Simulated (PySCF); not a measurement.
Compound: (F2In-mu-F)2.
Cartesian coordinates in Å at the PBE0-D3(BJ)/def2-SVP level; atoms count from 1:
```xyz
8
In2F6 angstrom
In     1.3150    0.6605   -0.8010
F      1.3778    2.5859   -0.6935
F      2.4656   -0.6393   -1.6421
F      0.7225   -0.1017    1.0739
In    -1.2825   -0.6816    0.7794
F     -2.4184    0.6189    1.6387
F     -1.3527   -2.6058    0.6573
F     -0.6891    0.0775   -1.0963
```

The closed-shell ground state was solved at several levels (PySCF, density fitting, gas phase). Atoms past krypton carry effective core potentials; spin–orbit coupling is left out.

```csv
level,basis functions,HOMO (eV),LUMO (eV),gap (eV),dipole (D)
PBE0/pcSseg-1 (def2-TZVP on In),202,-11.39,-3.79,7.60,0.02
CAM-B3LYP/def2-SVPD,202,-13.13,-2.99,10.14,0.02
```

(1) Estimate the row for KT2/pcSseg-1 (def2-TZVP on In), a basis of 202 functions; the other rows only guide the guess.

(2) Over all these levels, which gives the widest orbital gap and which the narrowest?

(3) How far do the dipole and the HOMO energy spread over the levels?

Answers

(1) HOMO -9.52 eV, LUMO -4.87 eV, gap 4.65 eV, dipole 0.02 D.

(2) CAM-B3LYP/def2-SVPD (range-separated hybrid) has the widest, 10.14 eV, and KT2/pcSseg-1 (def2-TZVP on In) (GGA) the narrowest, 4.65 eV. Functional and basis both differ between the two, so the spread mixes both effects.

(3) The dipole runs from 0.02 to 0.02 D (mean 0.02 D) and the HOMO from -13.13 to -9.52 eV.

One conformer stands for the species.

Wall-clock times with 8 atoms in the input: KT2/pcSseg-1 In:def2-TZVP NMR shielding, 55 s; PBE0/pcSseg-1 In:def2-TZVP NMR shielding, 57 s; TDDFT CAM-B3LYP/def2-SVPD, 7.5 min. They ran on one thread of Arm Neoverse N1. This isn't a like-for-like benchmark. The hosts were shared with other jobs, which can slow a run.
